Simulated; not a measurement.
Cu(CNMe)(NH2) (C₂H₅CuN₂), relaxed as a singlet with RKS r2SCAN-D4/def2-SVP, starting from the GFN2-xTB geometry. Force threshold 0.02 eV/Å.

Start:

```xyz
10

Cu    1.235    1.005   -0.458
C    -0.071   -0.062    0.035
N    -0.943   -0.777    0.351
C    -1.980   -1.613    0.742
H    -2.516   -1.968   -0.141
H    -2.669   -1.070    1.392
H    -1.571   -2.469    1.283
N     2.544    2.078   -0.955
H     3.496    2.054   -0.617
H     2.475    2.823   -1.635
```

```tsv
step	energy (eV)	largest force component (eV/Å)	SCF passes
1	-49762.4270	0.689	19
2	-49762.4544	0.274	23
3	-49762.4586	0.166	22
4	-49762.4597	0.132	22
5	-49762.4604	0.113	23
6	-49762.4624	0.117	23
7	-49762.4632	0.132	22
8 (rejected)	-49762.4614	0.594	23
9	-49762.4636	0.009	24
```

Force components are those of the run's own axes.

End:

```xyz
10

Cu    1.230    1.085   -0.401
C    -0.086   -0.010    0.079
N    -0.950   -0.758    0.372
C    -1.986   -1.634    0.735
H    -2.518   -1.991   -0.161
H    -2.709   -1.125    1.394
H    -1.577   -2.505    1.270
N     2.552    2.215   -0.860
H     3.529    1.975   -0.702
H     2.513    2.748   -1.727
```

By distances, no bond broke or formed. The bond that changes most is Cu1–N8, from 1.76 to 1.80 Å (atoms count from 1).

No frequencies were taken in this run, so the end may be a saddle point.

Hardware: 4 threads of AMD EPYC 7R43 on a shared host. Wall time 20 s.
